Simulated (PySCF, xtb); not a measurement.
Al(F)2(OH)(SH2) (AlF2H3OS), SMILES S.[OH][Al]([F])[F] (of its parts, which are bonded in the computed structure), neutral, multiplicity 1.

xtb 6.7.1 with GFN2-xTB at its own geometry gives an orbital gap of 5.61 eV and a dipole moment of 5.15 D.

Geometry optimised at PBE0-D3(BJ)/def2-SVP. The structure was generated by enumeration; whether it is a known compound was not checked. The values are those of a single conformer.

Task: What does ωB97X/def2-TZVP run with PySCF give? (An estimate is asked for; the answer gives what the named calculation found.)

Result: gap 12.99 eV (levels -11.50 and 1.48 eV), dipole 3.62 D.
